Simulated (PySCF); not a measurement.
Calculation: PBE-D3(BJ)/def2-TZVP // PBE-D3(BJ)/def2-SVP run with PySCF. Gas-phase values, no solvent. 

Reference species: [Ti(CH3)3(Br)] (neutral, multiplicity 1).

```yaml
coordination_number: 4
HOMO–LUMO gap: 3.30 eV
charge on the central atom (meta-Löwdin): 1.17 e
```

After one change: the coordination number is nearly the same; the HOMO–LUMO gap increases by 0.19 eV; the charge on the central atom (meta-Löwdin) increases by 0.04 e.

What was changed between the two runs? The new species is one of these.
(A) [Ti(Br)4]
(B) [Ti(CH3)2(Br)2]
(C) [Ti(CH3)4]
(D) [Ti(CH3)(Br)3]

C, [Ti(CH3)4]
